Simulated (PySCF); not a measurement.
# Eu(CN)3 at several levels of theory

Computed with PySCF 2.14.0 (density fitting, no spin-orbit coupling) at the geometry relaxed with PBE:

```xyz
7
Eu(CN)3 (singlet in the valence; each metal's 4f electrons, 6 of them, lie in its core potential, out of spins and levels)
Eu    0.0000    0.0000    0.0000
C     2.3829    0.0000    0.0000
N     3.5638    0.0000    0.0000
C    -1.1914    2.0636    0.0000
N    -1.7819    3.0864    0.0000
C    -1.1915   -2.0636    0.0000
N    -1.7819   -3.0863    0.0000
```

```csv
level,basis,state,HOMO (eV),gap (eV),charge on Eu1 (e),population of f-type functions on Eu1 (polarisation alone where 4f lies in the core),dipole about the centre of mass (D),largest force component (eV/Å)
PBE,"Eu lcecp-1-SVP with ECP52, C def2-SVP, N def2-SVP",singlet,-8.06,3.62,1.23,0.04,0.00,0.01
PBE0,the same,singlet,-9.75,6.01,1.44,0.04,0.00,1.64
PBE,"Eu lcecp-1-TZVP with ECP52, C def2-TZVP, N def2-TZVP",singlet,-8.24,3.69,1.64,0.03,0.00,0.90
```

In the lcecp rows the 4f levels are missing from HOMO and gap, and the state counts the valence alone.

Charges are Mulliken's, which hang on the basis. The relaxation used the grid (50, 194), these runs (75, 302) or, all-electron (x2c bases, spin-free X2C Hamiltonian), (99, 590).

Question: A further run in the first row's basis gives HOMO (eV) -8.20, gap (eV) 3.98, charge on Eu1 (e) 1.38, population of f-type functions on Eu1 (polarisation alone where 4f lies in the core) 0.04, dipole about the centre of mass (D) 0.00, largest force component (eV/Å) 0.45. Which level was it?
A. TPSSh
B. revPBE
C. TPSS

Answer: C. The others give HOMO -8.86 eV (TPSSh); -8.00 eV (revPBE).

In the first row's basis the gap widens with exact exchange: 3.6 to 4.0 eV for PBE, revPBE, TPSS (none); 4.9 to 6.0 eV for TPSSh, PBE0 (a fixed share).

A frequency check found unstable modes (1, the lowest at -37 cm⁻¹), so the relaxed geometry is a saddle point, or these are noise. An lcecp potential fixes the number of 4f electrons, so in runs with it no electron can move into or out of that shell.

Timing: 6 timed runs behind this (inputs of 7 atoms) took 6.7 to 30 s of wall time each (median 10 s), on 2 threads of Arm Neoverse V1. The hosts were shared, so the times are rough.
